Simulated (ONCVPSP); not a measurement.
**Configuration tests for U (Z = 92) (ONCV)**

ONCVPSP 4.0.1 input, shortened (lines: element, Z, core and valence counts, functional; n l f; lmax; l rc ep ncon nbas qcut; lloc lpopt rc5 dvloc0; l nproj debl; icmod fcfact rcfact), PBE, scalar-relativistic:

```
  U 92.00   13    6        4      upf
    1    0    2.00
    2    0    2.00
    2    1    6.00
    3    0    2.00
    3    1    6.00
    3    2   10.00
    4    0    2.00
    4    1    6.00
    4    2   10.00
    4    3   14.00
    5    0    2.00
    5    1    6.00
    5    2   10.00
    5    3    3.00
    6    0    2.00
    6    1    6.00
    6    2    1.00
    7    0    1.75
    7    1    0.25
    3
    0    2.65    0.00    3    7    5.60
    1    3.20    0.00    3    8    4.80
    2    3.35    0.00    4    9    5.20
    3    1.80    0.00    4    9   11.20
    3    5    1.80    0.00
    0    2    3.10
    1    2    1.00
    2    3    0.70
    3    0    3.60
    3    3.50    1.70
```

Energies are relative to the spin-unpolarised reference configuration 5f3 6s2 6p6 6d1 7s1.75 7p0.25; without spin polarisation the order of configurations can differ from experiment.

```csv
valence configuration,charge,ΔE all-electron (eV),error AE − PS (meV)
5f3 6s2 6p6 6d1 7s2 7p0,0,-0.777,+0.2
5f3 6s2 6p6 6d1 7s1 7p0,+1,5.930,-6.0
5f2 6s2 6p6 6d2 7s2 7p0,0,1.378,-78
```

**Question.** What are ΔE and the potential's error for 5f3 6s2 6p6 6d1 7s0 7p0?

**Answer.** ΔE = 17.978 eV all-electron; the error (AE − PS) is -34 meV.

Levels in the configuration 5f3 6s2 6p6 6d1 7s2 7p0:

| level | all-electron (eV) | pseudo (eV) |
| --- | --- | --- |
| 5f | -3.342 | -3.339 |
| 6s | -47.859 | -47.857 |
| 6p | -23.239 | -23.243 |
| 6d | -2.326 | -2.327 |
| 7s | -4.234 | -4.233 |

Note: ghosts flagged at negative energy: s at -145.4 eV, p at -29.9 eV; GHOST(+) flagged for d at 94.5 eV, d at 99.2 eV. A true bound ghost makes a file unfit for plane-wave use.

Run time: the ONCVPSP run behind this took 5.4 s on one thread (processor not recorded).
